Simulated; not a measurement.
`Sc1ccc(-c2ccc(-c3ccc(S)o3)o2)o1` with charge -1. Total charge -1; doublet. Geometry PBE-D4/def2-SVP, that of the neutral singlet; atoms count from 1.

```xyz
25

S     1.754   -3.632    4.722
C     1.012   -3.122    3.222
C     0.443   -3.855    2.196
C     0.143   -2.929    1.152
C     0.539   -1.683    1.616
C     0.476   -0.361    1.061
C     0.854    0.882    1.550
C     0.552    1.824    0.528
C     0.007    1.099   -0.524
C    -0.476    1.481   -1.819
C    -1.034    0.771   -2.873
C    -1.343    1.734   -3.880
C    -0.946    2.964   -3.387
S    -0.885    4.540   -4.144
O    -0.404    2.811   -2.133
O    -0.044   -0.232   -0.200
O     1.084   -1.797    2.867
H     0.998   -2.853    5.556
H     0.258   -4.934    2.210
H    -0.322   -3.135    0.183
H     1.299    1.072    2.532
H     0.710    2.906    0.541
H    -1.210   -0.309   -2.897
H    -1.812    1.559   -4.854
H    -1.653    5.200   -3.223
```

Single mean-field runs in def2-TZVP are fitted with def2-universal-jkfit. The highest occupied level of the charge -1 doublet lies above zero (up to 0.77 eV). By energy differences its removal costs 0.50 eV (vertical, to the charge 0 singlet, at PBE0-D4/def2-TZVP); self-interaction error and the lack of diffuse functions both raise the level.

**Question.** Estimate the Mulliken populations from the PBE0/def2-TZVP orbitals of the program.

**Answer.** 
```csv
atom,charge (e),spin (α − β)
S1,-0.27,0.01
C2,0.08,0.14
C3,-0.16,-0.07
C4,-0.35,0.14
C5,0.19,0.02
C6,0.24,0.13
C7,-0.26,0.01
C8,-0.26,0.02
C9,0.24,0.13
C10,0.19,0.02
C11,-0.35,0.14
C12,-0.16,-0.07
C13,0.07,0.14
S14,-0.27,0.01
O15,-0.23,0.05
O16,-0.26,0.07
O17,-0.23,0.05
H18,0.11,0.03
H19,0.09,0.00
H20,0.09,-0.01
H21,0.09,0.00
H22,0.09,0.00
H23,0.09,-0.01
H24,0.09,0.00
H25,0.11,0.04
```
Mulliken values and Mayer orders depend strongly on the basis.

**Question.** Where does the spin sit?

**Answer.** Summed by element: S 0.02, C 0.74, O 0.18, H 0.06, of 1 unpaired in all. Largest on single atoms: C13 0.14, C2 0.14, C4 0.14.

**Question.** And the Mayer bond orders between bonded heavy atoms (over 0.3)?

**Answer.** S1–C2 1.14 (1.75 Å); C2–C3 1.51 (1.38 Å); C2–O17 1.07 (1.37 Å); C3–C4 1.32 (1.43 Å); C4–C5 1.41 (1.39 Å); C5–C6 1.17 (1.43 Å); C5–O17 1.06 (1.37 Å); C6–C7 1.35 (1.39 Å); C6–O16 1.07 (1.37 Å); C7–C8 1.33 (1.42 Å); C8–C9 1.35 (1.39 Å); C9–C10 1.17 (1.43 Å); C9–O16 1.07 (1.37 Å); C10–C11 1.41 (1.39 Å); C10–O15 1.06 (1.37 Å); C11–C12 1.32 (1.43 Å); C12–C13 1.51 (1.38 Å); C13–S14 1.15 (1.75 Å); C13–O15 1.07 (1.37 Å).
